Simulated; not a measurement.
Reaction (formal exchange of groups at the Si–H bond): `F[SiH2]F` + `O=C([SiH3])OCO` → `O=C([SiH3])[SiH](F)F` + `OCO`

Isolated molecules relaxed with PBE0-D4/def2-TZVP; ΔE leaves out vibrations. CBS: MP2 limit from def2 TZ/QZ plus the TZ coupled-cluster correction, frozen cores. This one scheme is used for every species. One conformer a species, not always the lowest.

```tsv
species	MP2/def2-QZVPP energy (Eh)
`F[SiH2]F`	-489.91612
`O=C([SiH3])OCO`	-594.14888
`O=C([SiH3])[SiH](F)F`	-893.31857
`OCO`	-190.71736
```

(1) Work out ΔE.

Largest T1 diagnostic among the species: 0.015.

Answers

(1) ΔE = (-893.31857) + (-190.71736) − (-489.91612) − (-594.14888) = 0.02907 Eh = +0.79 eV. CCSD(T)/CBS gives +0.73 eV.

Wall times of runs on species here: PBE0-D4/def2-TZVP vibrational analysis (2 runs), 4.1 s to 3.7 min each. They ran on 4 threads of Arm Neoverse V2 (where recorded). Some shared hosts; development build.
